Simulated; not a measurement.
Task: Coherent X-ray form factor from a spherical all-electron density. All-electron calculation, scalar-relativistic Kohn-Sham, BP86, spin-polarised, spherical densities, finite nucleus; Fermi nuclear charge, rms radius of each element as measured or else 0.836 A^(1/3) + 0.57 fm. Program: a radial shooting solver on a logarithmic mesh with Libxc functionals.

| sin(theta)/lambda (1/angstrom) | f0 (electrons) |
|---|---|
| 0.05 | 90.634 |
| 0.1 | 87.154 |
| 0.15 | 82.709 |
| 0.2 | 78.070 |
| 0.25 | 73.580 |
| 0.3 | 69.385 |
| 0.4 | 62.057 |
| 0.5 | 55.977 |
| 0.6 | 50.791 |
| 0.8 | 42.335 |
| 1 | 35.882 |
| 1.25 | 29.675 |
| 1.5 | 24.732 |
| 2 | 17.902 |

The species is in the configuration that NIST lists as its ground one. Which atom or ion scatters so?

Result: The neptunium ion Np+, [Rn] 5f4 6d1 7s1. Extrapolating in s^2 from the first two rows gives f0(0) = 91.8, near the electron count 92; among species with that count, the fall with angle is slower the higher Z, and the table is that of Z = 93; from so few rows the species is fixed only to a neighbour or two.

Run time: the calculation behind this needed 0.36 s on one thread of Arm Neoverse V2. The host was shared with other jobs, which can slow a run.
